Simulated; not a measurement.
# Nudged elastic band run: ClH₅W

The input (input.yaml):

```yaml
crystal:
  periodic: [false, false, false]
  atoms:
    - { symbol: W, position_ang: [0.002409, -0.160539, 0.365032] }
    - { symbol: Cl, position_ang: [0.916826, -0.291442, 2.426952] }
    - { symbol: H, position_ang: [1.357548, 0.737986, 0.033124] }
    - { symbol: H, position_ang: [-0.151306, 1.186453, -0.630765] }
    - { symbol: H, position_ang: [-1.513419, 0.613388, 0.449578] }
    - { symbol: H, position_ang: [-0.14421, -1.72428, -0.295786] }
    - { symbol: H, position_ang: [0.753451, -0.361565, -1.126836] }
basis:
  gaussian: { orbitals: def2-mTZVP }
hamiltonian:
  xc: pbe0
  dispersion: d4
neb:
  order_check: false
  images: 5
  f_tol: 0.03
  max_iterations: 60
  final_atoms:
    - { symbol: W, position_ang: [-0.08664664, -0.16300056, -0.02156888] }
    - { symbol: Cl, position_ang: [0.38256063, 0.89918052, 2.05531625] }
    - { symbol: H, position_ang: [1.47845052, -0.54046817, 0.41521492] }
    - { symbol: H, position_ang: [1.0156977, 1.05821117, -0.29736219] }
    - { symbol: H, position_ang: [-1.48277703, -0.13474889, 0.9480786] }
    - { symbol: H, position_ang: [0.31181665, -1.78726749, -0.39175333] }
    - { symbol: H, position_ang: [-0.39780282, 0.66809442, -1.48662637] }
  initial_path:
    images:
      - { positions_ang: [[0.002409, -0.160539, 0.365032], [0.916826, -0.291442, 2.426952], [1.357548, 0.737986, 0.033124], [-0.151306, 1.186453, -0.630765], [-1.513419, 0.613388, 0.449578], [-0.14421, -1.72428, -0.295786], [0.753451, -0.361565, -1.126836]] }
      - { positions_ang: [[0.00304825, -0.11089325, 0.24207291], [0.96665019, -0.14120239, 2.40204533], [1.50860222, 0.49636021, 0.23748261], [-0.09095646, 1.35858221, -0.46705801], [-1.58060387, 0.41239663, 0.28382485], [-0.1031697, -1.72486805, -0.15320616], [0.51772837, -0.29037435, -1.32386253]] }
      - { positions_ang: [[0.0036875, -0.06124751, 0.11911383], [1.01647439, 0.00903721, 2.37713867], [1.65965645, 0.25473441, 0.44184122], [-0.03060693, 1.53071142, -0.30335102], [-1.64778873, 0.21140527, 0.1180717], [-0.06212941, -1.72545611, -0.01062632], [0.28200574, -0.2191837, -1.52088906]] }
      - { positions_ang: [[0.00432675, -0.01160176, -0.00384526], [1.06629858, 0.15927682, 2.352232], [1.81071067, 0.01310862, 0.64619983], [0.02974261, 1.70284063, -0.13964404], [-1.7149736, 0.0104139, -0.04768146], [-0.02108911, -1.72604416, 0.13195351], [0.0462831, -0.14799305, -1.71791559]] }
      - { positions_ang: [[-0.02599771, -0.06206803, -0.00975313], [0.83838593, 0.40591139, 2.25326008], [1.69995729, -0.17141697, 0.56920486], [0.3583943, 1.48796414, -0.19221676], [-1.63757475, -0.0379737, 0.28423856], [0.08987948, -1.74645193, -0.04261543], [-0.10174554, 0.1240361, -1.64081918]] }
      - { positions_ang: [[-0.05632217, -0.1125343, -0.01566101], [0.61047328, 0.65254595, 2.15428817], [1.5892039, -0.35594257, 0.49220989], [0.687046, 1.27308765, -0.24478947], [-1.56017589, -0.08636129, 0.61615858], [0.20084806, -1.76685971, -0.21718438], [-0.24977418, 0.39606526, -1.56372277]] }
      - { positions_ang: [[-0.08664664, -0.16300056, -0.02156888], [0.38256063, 0.89918052, 2.05531625], [1.47845052, -0.54046817, 0.41521492], [1.0156977, 1.05821117, -0.29736219], [-1.48277703, -0.13474889, 0.9480786], [0.31181665, -1.78726749, -0.39175333], [-0.39780282, 0.66809442, -1.48662637]] }
```

Command:

```bash
$ dft run input.yaml --threads 1 --pin off --max-ram 2048MiB --backend cpu --events-out ev --progress --plain --runs-dir out
```

Output, in part (warnings, iteration lines, the closing report on the highest movable image, with atoms numbered from 0):

```
NEB end point (image 0): max|allowed force component| = 2.003e-2 eV/Å (the criterion of neb.relax_end_points is 1.000e-2)
NEB end point (image 6): max|allowed force component| = 7.667e-3 eV/Å (the criterion of neb.relax_end_points is 1.000e-2)
NEB iter   1: max|band force component| = 6.600e0 eV/Å  barrier→ = 6.8004 eV  barrier← = 5.3959 eV  Δτ_max = 0.1925 Å  (382 SCF iters)
NEB iter   2: max|band force component| = 3.703e0 eV/Å  barrier→ = 5.8906 eV  barrier← = 4.4861 eV  Δτ_max = 0.2000 Å  (228 SCF iters)
NEB iter   3: max|band force component| = 2.636e0 eV/Å  barrier→ = 4.4731 eV  barrier← = 3.0686 eV  Δτ_max = 0.2000 Å  (190 SCF iters)
NEB iter   4: max|band force component| = 7.045e0 eV/Å  barrier→ = 4.2859 eV  barrier← = 2.8814 eV  Δτ_max = 0.1022 Å  (197 SCF iters)
NEB iter   5: max|band force component| = 5.862e0 eV/Å  barrier→ = 3.2871 eV  barrier← = 1.8826 eV  Δτ_max = 0.1020 Å  (169 SCF iters)
NEB iter   6: max|band force component| = 4.656e0 eV/Å  barrier→ = 2.5498 eV  barrier← = 1.1453 eV  Δτ_max = 0.2000 Å  (175 SCF iters)
NEB iter   7: max|band force component| = 1.611e0 eV/Å  barrier→ = 1.4045 eV  barrier← = 0.0000 eV  Δτ_max = 0.2000 Å  (177 SCF iters)
NEB iter   8: max|band force component| = 5.616e0 eV/Å  barrier→ = 1.4045 eV  barrier← = 0.0000 eV  Δτ_max = 0.0988 Å  (169 SCF iters)
NEB iter   9: max|band force component| = 1.493e0 eV/Å  barrier→ = 1.4045 eV  barrier← = 0.0000 eV  Δτ_max = 0.1946 Å  (163 SCF iters)
NEB iter  10: max|band force component| = 7.487e-1 eV/Å  barrier→ = 1.4045 eV  barrier← = 0.0000 eV  Δτ_max = 0.0837 Å  (170 SCF iters)
NEB iter  11: max|band force component| = 4.284e-1 eV/Å  barrier→ = 0.8953 eV  barrier← = -0.5092 eV  CI = image 5  Δτ_max = 0.1985 Å  (165 SCF iters)
NEB iter  12: max|band force component| = 6.598e-1 eV/Å  barrier→ = 1.0333 eV  barrier← = -0.3712 eV  CI = image 5  Δτ_max = 0.1903 Å  (167 SCF iters)
NEB iter  13: max|band force component| = 5.782e-1 eV/Å  barrier→ = 1.1676 eV  barrier← = -0.2369 eV  CI = image 5  Δτ_max = 0.2000 Å  (162 SCF iters)
NEB iter  14: max|band force component| = 1.033e0 eV/Å  barrier→ = 1.4274 eV  barrier← = 0.0229 eV  CI = image 5  Δτ_max = 0.2000 Å  (174 SCF iters)
NEB iter  15: max|band force component| = 1.081e0 eV/Å  barrier→ = 1.4285 eV  barrier← = 0.0240 eV  CI = image 5  Δτ_max = 0.0999 Å  (170 SCF iters)
NEB iter  16: max|band force component| = 6.615e-1 eV/Å  barrier→ = 1.4150 eV  barrier← = 0.0105 eV  CI = image 5  Δτ_max = 0.1007 Å  (159 SCF iters)
NEB iter  17: max|band force component| = 4.033e-1 eV/Å  barrier→ = 1.4117 eV  barrier← = 0.0072 eV  CI = image 5  Δτ_max = 0.1981 Å  (159 SCF iters)
NEB iter  18: max|band force component| = 6.188e-1 eV/Å  barrier→ = 1.4110 eV  barrier← = 0.0065 eV  CI = image 5  Δτ_max = 0.0987 Å  (165 SCF iters)
NEB iter  19: max|band force component| = 3.159e-1 eV/Å  barrier→ = 1.4109 eV  barrier← = 0.0064 eV  CI = image 5  Δτ_max = 0.0446 Å  (163 SCF iters)
NEB iter  20: max|band force component| = 2.228e-1 eV/Å  barrier→ = 1.4109 eV  barrier← = 0.0064 eV  CI = image 5  Δτ_max = 0.0263 Å  (155 SCF iters)
NEB iter  21: max|band force component| = 8.323e-2 eV/Å  barrier→ = 1.4109 eV  barrier← = 0.0064 eV  CI = image 5  Δτ_max = 0.0134 Å  (148 SCF iters)
NEB iter  22: max|band force component| = 2.845e-2 eV/Å  barrier→ = 1.4109 eV  barrier← = 0.0064 eV  CI = image 5  Δτ_max = 0.0000 Å  (278 SCF iters)
Total energy: -14422.60363587 eV, -530.0209076264 hartree
Atom 0 at    -0.072184    -0.152442     0.005296 Å, force    -0.000262     0.000594    -0.000093 eV/Å
Atom 1 at     0.360349     0.925584     2.078913 Å, force    -0.000106    -0.000225    -0.000244 eV/Å
Atom 2 at     1.459472    -0.585061     0.515513 Å, force     0.000528    -0.000117     0.000239 eV/Å
Atom 3 at     0.928455     1.155825    -0.278702 Å, force     0.000336     0.000078    -0.000198 eV/Å
Atom 4 at    -1.508599    -0.174347     0.917442 Å, force    -0.000320    -0.000234     0.000142 eV/Å
Atom 5 at     0.376962    -1.732468    -0.484969 Å, force    -0.000033    -0.000158     0.000114 eV/Å
Atom 6 at    -0.323156     0.562909    -1.532194 Å, force    -0.000144     0.000061     0.000041 eV/Å
Dipole moment:    -0.247506    -0.286346    -0.462140 e Å
```

It converged. The profile has 3 maxima (images 1, 3, 5) with wells between them (images 2, 4): this band takes more than one step, which may be the mechanism or a detour left from its start path. Neighbouring images differ by up to 1.2 eV, so the band resolves the path poorly. The top lies less than 8 meV above the higher end, about what the thresholds resolve: that end is a shoulder or a very shallow well. A vibrational analysis at the climbing image gives one clearly imaginary mode, 399i cm⁻¹: a first-order saddle point.

Final band:

```csv
image,path coordinate (Å),energy (eV)
0,0.00,0.00
1,1.75,0.36
2,3.49,0.03
3,5.24,0.36
4,6.98,0.17
5,8.73,1.41
6,8.95,1.40
```

Run time: 6.5 min on 1 thread of Arm Neoverse V1, on a shared host, peak memory 0.15 GiB.
